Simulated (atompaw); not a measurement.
**Cutoff test, nickel (Ni), PAW (atompaw)**

nickel (Ni), PAW, made with atompaw 4.2.0.5 (LDA (PW92), scalar-relativistic). Core [Ne] 3s2, reference 3p6 3d8 4s2 4p0. Waves: 4s (bound): rc 1.85 bohr; 4s channel at 2.6 Ry: rc 1.85 bohr; 3p (bound): rc 1.30 bohr; 4p (bound, empty): rc 1.40 bohr; 3d (bound): rc 1.85 bohr; 3d channel at -0.3 Ry: rc 1.85 bohr. Local part: bessel scheme, radius 1.60 bohr. Core correction: smooth core density matched at 1.16 bohr. Augmentation charge: sinc compensation charge, radius 1.60 bohr; PAW radius 1.85 bohr; waves and projectors: custom rrkj vanderbiltortho.

The pseudo-atom Hamiltonian at the reference potential is diagonalised in spherical Bessel functions j_l(qr) that vanish at 20 bohr, with q² up to the cutoff. All-electron valence levels (Ry): 4s -0.4307, 3p -5.2375, 4p -0.0983, 3d -0.6718.

Problem. How do the lowest levels (Ry) of each channel move with the cutoff, and are there ghosts?

Solution.

| cutoff (Ry) | s #1 | s #2 | p #1 | p #2 | p #3 | d #1 | d #2 | f #1 | f #2 | Σ f·Δε (mRy) |
| --- | --- | --- | --- | --- | --- | --- | --- | --- | --- | --- |
| 8 | -0.4267 | 0.0078 | -3.3861 | -0.0264 | 0.0676 | -0.0226 | 0.0725 | 0.1140 | 0.2426 | 16310.2 |
| 18 | -0.4306 | 0.0074 | -4.9520 | -0.0573 | 0.0576 | -0.6204 | 0.0661 | 0.1140 | 0.2426 | 2124.8 |
| 30 | -0.4307 | 0.0074 | -5.2010 | -0.0682 | 0.0551 | -0.6709 | 0.0659 | 0.1140 | 0.2426 | 226.5 |
| 50 | -0.4307 | 0.0074 | -5.2362 | -0.0865 | 0.0515 | -0.6717 | 0.0659 | 0.1140 | 0.2426 | 8.2 |
| 70 | -0.4307 | 0.0074 | -5.2369 | -0.0977 | 0.0496 | -0.6718 | 0.0659 | 0.1140 | 0.2426 | 4.1 |
| 110 | -0.4307 | 0.0074 | -5.2374 | -0.0982 | 0.0495 | -0.6718 | 0.0659 | 0.1140 | 0.2426 | 0.5 |
| 400 | -0.4307 | 0.0074 | -5.2375 | -0.0983 | 0.0495 | -0.6718 | 0.0659 | 0.1140 | 0.2426 | 0.0 |

Result: no extra level below or beside the all-electron valence levels (s, p, d, f tested); 10 mRy is reached at 50 Ry and 1 mRy at 90 Ry.

Time and hardware: the atompaw run behind this needed 7.9 s (wall time) on one thread (processor not recorded).
